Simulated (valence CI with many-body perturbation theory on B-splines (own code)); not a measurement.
# From CI to CI+MBPT in Fr63+

Computed by valence CI with perturbative core correlation (CI+MBPT): six valence electrons over a frozen Dirac-Fock core [Ar], radial functions for each j: 7 s, 7 p, 8 d, 6 f, 4 g, 1 h, with the one-electron correlation potential Σ1, the two-electron term Σ2, the three-electron term Σ3, Breit, model QED; selected CI, second order for the rest, scaled by the run's own slope (own B-spline code, finite nucleus).

No measured spectrum was set against this ion. As an estimate, large intervals hold to a few tenths of a per cent, small ones and those within an open d or f shell to about a per cent. Core correlation moves these levels by up to 20000 cm⁻¹, and in measured spectra 5 to 20 % of such shifts remained as error; rates that hang on mixing are uncertain with them. Among the levels kept, up to 910 cm⁻¹ of a level comes from second order outside the variational space, and about a tenth of that is noise between levels of different J, which matters for small intervals. The list stops below the first excitations out of the core. Only levels of the ground parity were solved; by the run's estimate the other parity begins above the list, which can be wrong where configurations are misplaced.

Each rung adds one term. CI alone is the Dirac-Coulomb CI over the frozen core; QED comes last and gives the full result, which names the levels. Energies are above (3d3/2^4 3d5/2^2) J=4 on the same rung, in eV.

Levels are named by their leading jj configuration (3d3/2^4 stands for four electrons in 3d with j = 3/2), which in mixed levels can hold well under half, so a name can repeat and another be missing. Letters in brackets count levels of one name in rising energy.

| Level | CI alone | + Σ1 | + Σ2 | + Σ3 | + Breit | Full |
| --- | --- | --- | --- | --- | --- | --- |
| (3d3/2^4 3d5/2^2) J=2 | 9.63 | 9.64 | 9.12 | 9.02 | 10.30 | 10.30 |
| (3d3/2^4 3d5/2^2) J=0 | 33.19 | 33.21 | 32.28 | 32.21 | 34.96 | 34.97 |
| (3d3/2^3 3d5/2^3) J=3 [a] | 143.75 | 144.15 | 144.91 | 145.07 | 142.97 | 143.36 |
| (3d3/2^3 3d5/2^3) J=4 [a] | 144.82 | 145.22 | 146.14 | 146.27 | 143.32 | 143.70 |
| (3d3/2^3 3d5/2^3) J=1 [a] | 149.46 | 149.87 | 150.35 | 150.46 | 149.39 | 149.78 |
| (3d3/2^3 3d5/2^3) J=6 | 156.82 | 157.23 | 158.39 | 158.24 | 151.98 | 152.37 |
| (3d3/2^3 3d5/2^3) J=5 | 155.98 | 156.38 | 157.27 | 157.29 | 152.50 | 152.88 |
| (3d3/2^3 3d5/2^3) J=2 [a] | 163.97 | 164.38 | 164.54 | 164.45 | 162.13 | 162.51 |
| (3d3/2^3 3d5/2^3) J=3 [b] | 166.24 | 166.65 | 166.89 | 167.00 | 163.89 | 164.28 |
| (3d3/2^3 3d5/2^3) J=0 | 176.33 | 176.74 | 176.38 | 176.72 | 174.41 | 174.79 |
| (3d3/2^3 3d5/2^3) J=4 [b] | 184.20 | 184.61 | 184.74 | 184.69 | 181.40 | 181.78 |
| (3d3/2^3 3d5/2^3) J=1 [b] | 183.55 | 183.97 | 183.65 | 183.85 | 183.19 | 183.58 |
| (3d3/2^3 3d5/2^3) J=2 [b] | 185.31 | 185.74 | 185.49 | 185.65 | 183.74 | 184.13 |
| (3d3/2^3 3d5/2^3) J=3 [c] | 185.81 | 186.23 | 186.05 | 186.10 | 183.98 | 184.37 |
| (3d3/2^2 3d5/2^4) J=2 [a] | 293.95 | 294.76 | 296.17 | 296.26 | 292.02 | 292.79 |
| (3d3/2^2 3d5/2^4) J=0 | 296.51 | 297.32 | 298.61 | 298.89 | 295.36 | 296.13 |
| (3d3/2^2 3d5/2^4) J=4 [a] | 302.05 | 302.86 | 304.42 | 304.42 | 298.20 | 298.97 |
| (3d3/2^2 3d5/2^4) J=3 [a] | 305.11 | 305.91 | 307.14 | 307.34 | 302.17 | 302.93 |
| (3d3/2^2 3d5/2^4) J=5 | 308.43 | 309.24 | 310.87 | 310.86 | 303.12 | 303.89 |
| (3d3/2^2 3d5/2^4) J=6 | 313.39 | 314.20 | 316.03 | 315.87 | 306.34 | 307.12 |
| (3d3/2^2 3d5/2^4) J=3 [b] | 316.42 | 317.24 | 318.28 | 318.39 | 312.50 | 313.27 |
| (3d3/2^2 3d5/2^4) J=1 | 317.34 | 318.15 | 318.85 | 319.04 | 314.48 | 315.25 |
| (3d3/2^2 3d5/2^4) J=4 [b] | 321.53 | 322.34 | 323.38 | 323.50 | 316.23 | 317.00 |
| (3d3/2^2 3d5/2^4) J=2 [b] | 323.01 | 323.83 | 324.48 | 324.48 | 318.73 | 319.50 |

Q: How does the ionisation energy move along the ladder, and which term matters most?

A: CI alone 7000.8, + Σ1 7003.0, + Σ2 7016.5, + Σ3 7016.8, + Breit 7013.0, + QED 7013.0 eV. The largest step is Σ2, 13.5 eV. NIST lists 7013 ± 19 eV (theoretical).

Cost: the calculation behind this took 3.6 min (wall time) on one thread of Intel Xeon at 2.3 GHz. The host was shared with other jobs.
